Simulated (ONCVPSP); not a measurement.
PW91 ONCV dataset for I, scalar-relativistic all-electron reference.

The input file (ONCVPSP 4.0.1):

```
# ATOM AND REFERENCE CONFIGURATION
# atsym  z   nc   nv     iexc    psfile
  I 53.00    8    3  -109134      upf
#
#   n    l    f
    1    0    2.00
    2    0    2.00
    2    1    6.00
    3    0    2.00
    3    1    6.00
    3    2   10.00
    4    0    2.00
    4    1    6.00
    4    2   10.00
    5    0    1.50
    5    1    5.50
#
# PSEUDOPOTENTIAL AND OPTIMIZATION
# lmax
    3
#
#   l,   rc,      ep,       ncon, nbas, qcut
    0    1.40    0.00    5    9    6.00
    1    2.05    0.00    4    7    3.70
    2    1.25    0.00    5    9   11.70
    3    1.95    0.30    5    8    5.50
#
# LOCAL POTENTIAL
# lloc, lpopt,  rc(5),   dvloc0
    4    5    1.00    2.00
#
# VANDERBILT-KLEINMAN-BYLANDER PROJECTORs
# l, nproj, debl
    0    2    1.90
    1    2    1.20
    2    2    1.10
    3    3    1.70
#
# MODEL CORE CHARGE
# icmod, fcfact, rcfact
    0    0.00    0.00
#
# LOG DERIVATIVE ANALYSIS
# epsh1, epsh2, depsh
   -3.00    5.00    0.02
#
# OUTPUT GRID
# rlmax, drl
    6.00    0.01
#
# TEST CONFIGURATIONS
# ncnf
    4
# nvcnf
#   n    l    f
    3
    4    2   10.00
    5    0    2.00
    5    1    5.00
#
    3
    4    2   10.00
    5    0    2.00
    5    1    4.00
#
    3
    4    2   10.00
    5    0    2.00
    5    1    3.00
#
    3
    4    2    9.00
    5    0    2.00
    5    1    6.00
#
```

Command:

```bash
oncvpsp.x < I.dat > I.out
```

Output (shortened: citation, most of the input echo, consistency checks and plot data are left out):

```
ONCVPSP  (Optimized Norm-Conservinng Vanderbilt PSeudopotential)
scalar-relativistic version 4.0.1

#   n    l    f        energy (Ha)
    1    0    2.00    -1.2123454E+03
    2    0    2.00    -1.8733583E+02
    2    1    6.00    -1.6815270E+02
    3    0    2.00    -3.7829701E+01
    3    1    6.00    -3.1613835E+01
    3    2   10.00    -2.2302199E+01
    4    0    2.00    -6.6628646E+00
    4    1    6.00    -4.7144497E+00
    4    2   10.00    -1.8736981E+00
    5    0    1.50    -6.5580823E-01
    5    1    5.50    -2.7208134E-01

Reference configufation results
  iterations    28
  all-electron total energy (Ha)   -7.11719513D+03

Begin loop to  construct optimized pseudo wave functions
and semi-local pseudopoentials for all angular momenta

   Wellstate for l =  0  n =  6
     eigenvalue =   1.2442
     asymptotic potential =   1.7442
     half-point radius =  2.8134

Calculating optimized projector #   1

 for l=   0

    Fraction of norm inside rc  0.184695
    Optimizing pswf for qcut=   6.00 a_B^-1,  ecut=  17.99 Ha

optimize: ERROR ps0norm > uunorm, code will stop
```

The run stopped because the continuity conditions at rc already need more norm inside rc than the all-electron wave has, so norm conservation cannot be met.

The run took about 0.35 s on one core of a shared server CPU.
